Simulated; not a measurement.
Candidate structures and what became of them. SiH(CH3)3. Multiplicity 1 throughout.

Calculation: PBE/def2-TZVP, restricted.

```tsv
	start	first stationary point	final structure	point group	ΔE (kcal/mol)
A	tetrahedral	first-order saddle (Cs; tetrahedral; against the end: another conformation, C–Si–C–H torsions 1/58/59° against 59°)	same bonds, tetrahedral	C3v	0.0
B	square planar, trans C/C, C/H	minimum	same bonds, tetrahedral	C3v	0.0
C	square pyramidal with the centre at the apex	minimum	same bonds, tetrahedral	C3v	0.0
D	trigonal monopyramidal, C at the apex	minimum	same bonds, tetrahedral	C3v	0.0
E	square planar, trans C/C, C/H	minimum	same bonds, tetrahedral	C3v	0.0
F	square pyramidal with the centre at the apex	minimum	same bonds, tetrahedral	C3v	0.0
G	seesaw, trans C/H	minimum	same bonds, tetrahedral	C3v	0.0
```

A symmetric start tends to keep its symmetry and may stop on a saddle point; such points were followed down their imaginary modes. ΔE is the electronic energy of the final structure above the lowest one found. Bonds are judged by distance (1.2 times the sum of covalent radii, 1.32 for bridging hydrogen, 1.5 where pieces are held stiffly; atoms across a flat four-ring of two O, N, S or halogen bridges, and doubly bridged s-block atoms, are not joined). A few starts can't show that the lowest structure is among them.
